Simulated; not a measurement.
def2 core potentials replace the inner electrons of Sn.

Cartesian coordinates (Å):
```xyz
20

Sn     0.1761     0.4813     0.3758
Sn     0.2002    -1.9054    -2.0686
Sn    -2.1521     0.5920    -2.1248
Sn    -2.3128    -1.8601     0.2695
O      1.2124    -0.7347    -0.8087
O     -0.9572     1.5651    -0.8570
O     -1.1092    -0.6917     1.3493
O     -3.2479    -0.6023    -0.9636
O     -1.0838    -2.8964    -0.9096
O     -0.9379    -0.6435    -3.1115
H      1.1856    -2.9045    -3.0255
H     -3.0695     1.6092    -3.1304
H     -3.3600    -2.8246     1.1967
C      1.2845     1.7403     1.7248
C      2.6919     1.2613     1.9645
F      3.4306     1.3165     0.8444
F      3.3132     2.0102     2.8924
F      2.7086    -0.0123     2.4023
H      0.7293     1.7442     2.6726
H      1.2979     2.7559     1.3074
```
Charge 0, spin multiplicity 1.

What HOMO–LUMO gap, HOMO, LUMO, dipole moment and total energy does CAM-B3LYP-D3(BJ)/def2-SVP // B3LYP-D3(BJ)/def2-SVP give?


```json
{
 "HOMO–LUMO gap": "8.71 eV",
 "HOMO": "-9.67 eV",
 "LUMO": "-0.96 eV",
 "dipole_moment": "1.81 D",
 "total_energy": "-1686.5299 Ha"
}
```
